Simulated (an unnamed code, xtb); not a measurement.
One start, two levels: [TiI3]+ (intended: SMILES [I][Ti+]([I])[I]), every atom displaced at random, sigma 0.20 A.

```xyz
4

Ti    -0.3181     0.2151     0.8372
I      1.5680    -1.8507     0.3685
I     -2.4873    -0.3499    -0.3995
I      1.2374     1.9854    -0.8063
```
Charge +1, spin multiplicity 1.

With GFN2-xTB as run in xtb the first stationary point (minimum) lies 11.7 kcal/mol below the start; the intended bonds are there; point group C3v.

Problem. What does B3LYP (VWN5)/def2-TZVP with def2 ECPs, restricted as run in the unnamed code give from the same start?

Solution. The same connectivity: the first stationary point (minimum) lies 32.5 kcal/mol below the start; the intended bonds are there; point group C3v.
Distances (Å): Ti1–I2 2.489, Ti1–I3 2.489, Ti1–I4 2.489; angles (°): I2–Ti1–I3 113.5, I2–Ti1–I4 113.5, I3–Ti1–I4 113.5.  Bonds are judged by distance (1.2 times the sum of covalent radii, 1.32 for bridging hydrogen, 1.5 where pieces are held stiffly; atoms across a flat four-ring of two O, N, S or halogen bridges, and doubly bridged s-block atoms, are not joined).
